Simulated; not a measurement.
Compare A (`O=C/C=[CH]/[AlH2]`) with its isomer B (`C[C]1=[C](O)[AlH]1`).

Gas-phase electronic energies from the program, PBE0-D4/def2-TZVP geometries. CBS: MP2 limit from def2 TZ/QZ plus the TZ coupled-cluster correction, frozen cores. DFT in def2-TZVPP. B3LYP here is the variant with VWN-RPA as its local correlation; programs differ in this. Each species was taken in one conformer, which may not be the lowest.

A:

```xyz
10

O    -2.337    1.385    0.244
C    -1.670    1.025   -0.691
C    -0.401    0.263   -0.567
C     0.114   -0.094    0.617
Al    1.783   -1.094    0.715
H    -1.986    1.257   -1.730
H     0.089    0.009   -1.506
H    -0.472    0.220    1.483
H     2.408   -1.523    2.104
H     2.472   -1.448   -0.669
```

B:

```xyz
10

C     0.776   -0.032   -1.193
C    -0.300   -0.187   -0.176
C    -0.337    0.207    1.143
O     0.582    0.840    1.886
Al   -1.908   -0.635    0.639
H     1.691    0.431   -0.802
H     0.433    0.582   -2.030
H     1.057   -1.002   -1.613
H     1.367    1.017    1.349
H    -3.360   -1.220    0.797
```

Question: Which isomer does CCSD(T)/CBS put lower? Give the gap. (Estimate.)

Answer: The calculation gave: A, by 11.3 kcal/mol.

Question: Give E(B) − E(A) in kcal/mol with B2PLYP, r2SCAN-D4, ωB97M-V, PBE-D4, B3LYP-D4, PBE0-D4, MP2/def2-TZVPP. (Best estimate.)

Answer: The calculation gave: B2PLYP 13.3, r2SCAN-D4 8.4, ωB97M-V 10.7, PBE-D4 7.8, B3LYP-D4 14.1, PBE0-D4 7.4, MP2/def2-TZVPP 9.9. None reverses the order clearly.

Question: Does the order hold for the free energy at 298.15 K (harmonic terms from PBE0-D4)? (Best estimate.)

Answer: The calculation gave: Yes: G(B) − G(A) = +14.7 kcal/mol, for one conformer each. Modes under 60 cm⁻¹, often nearly free rotors, make the harmonic entropy too high.

Largest T1 diagnostic: 0.015.

From BLYP to BHLYP (50 % exact exchange), in def2-TZVPP and without D4, E(B) − E(A) moves by −1.2 kcal/mol. At CCSD(T), def2-SVP lies +5.7 kcal/mol from the extrapolated value and def2-TZVPP +1.6 kcal/mol.

Wall times of runs on species here (10 atoms): PBE-D4/def2-TZVPP single point (2 runs), 4.3 to 4.4 s each; CCSD(T)/def2-SVP single point (2 runs), 6 to 6.5 s each; r2SCAN-D4/def2-TZVPP single point (2 runs), 7.5 to 8.5 s each; B97M-V/def2-TZVPP single point (2 runs), 11 to 16 s each; PBE0-D4/def2-TZVP relaxation (2 runs), 38 s to 2.2 min each; CCSD(T)/def2-TZVPP single point (2 runs), 6.6 to 9.8 min each. They ran on 2 threads of AMD EPYC 7B13 or Arm Neoverse V1. The hosts were shared, so the times are rough. The program was a development build.
